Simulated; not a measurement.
CH4AlBrCl2, closed shell: at a first-order saddle point.

in.yaml

```yaml
crystal:
  periodic: [false, false, false]
  atoms:
    - {symbol: Al, position_ang: [-0.103700, 0.345350, 0.529422]}
    - {symbol: Cl, position_ang: [2.038571, -0.017040, 1.201850]}
    - {symbol: C, position_ang: [-0.339269, 0.249552, -1.382358]}
    - {symbol: Cl, position_ang: [-0.983171, 1.821545, 1.732425]}
    - {symbol: H, position_ang: [1.041760, -1.231848, 1.617311]}
    - {symbol: Br, position_ang: [-0.487607, -1.877862, 1.607844]}
    - {symbol: H, position_ang: [0.074890, 1.140301, -1.863559]}
    - {symbol: H, position_ang: [-1.400474, 0.196918, -1.639936]}
    - {symbol: H, position_ang: [0.159000, -0.626916, -1.802999]}
basis:
  gaussian: {orbitals: def2-TZVPP}
hamiltonian: {xc: {name: r2SCAN0}, dispersion: d4}
```

Command:

```bash
dft run in.yaml --threads 8 --pin off --events-out ev --progress --plain --max-ram 19148MiB
```

Output of the program:

```
Functional definition: r2SCAN0
  name "r2SCAN0"
  cite "Bursch, Neugebauer, Ehlert & Grimme, J. Chem. Phys. 156, 134105 (2022) doi:10.1063/5.0086040"
  cite "Furness, Kaplan, Ning, Perdew & Sun, J. Phys. Chem. Lett. 11, 8208 (2020) doi:10.1021/acs.jpclett.0c02405"
  cite "Furness, Kaplan, Ning, Perdew & Sun, J. Phys. Chem. Lett. 11, 9248 (2020) doi:10.1021/acs.jpclett.0c03077"
  parent r2scan
  parameter a = 0.25
  parameter k0 = 0.174
  parameter k1 = 0.065
  parameter a1 = 4.9479
  exchange = (1 - a)*r2scan_x(k0 = k0, k1 = k1, a1 = a1) + a*exact_x
  correlation = r2scan_c
1779 factors; their error is unknown
mean field evaluation 1: about -102786.8398 eV, gradient 5.0e1 eV
mean field evaluation 2: about -102785.5569 eV, gradient 5.0e1 eV
mean field evaluation 4: about -102792.4420 eV, gradient 2.0e0 eV
mean field evaluation 8: about -102792.4466 eV, gradient 1.5e-1 eV
mean field evaluation 16: about -102792.9478 eV, gradient 5.8e-4 eV
mean field -102792.94782881 eV, -3777.5711571461 hartree, gradient 4.7e-5 eV, S^2 0.000000; 0 other end points of the search recorded, 0 dependent functions left out
reference -102792.94783805 eV, -3777.5711574859 hartree; 46, 46 occupied and 215, 215 virtual orbitals, 1779 factors
Total energy: -102793.03083744 eV, -3777.5742076572 hartree
```

The lines “mean field evaluation” count trial sets of orbitals through the whole run, from several starts and some on an approximate energy, so they need not fall steadily or lie above the final value.

The run took 11 s on 8 CPU threads of an Arm Neoverse V1 (shared host), with 0.86 GiB of host memory at its peak.
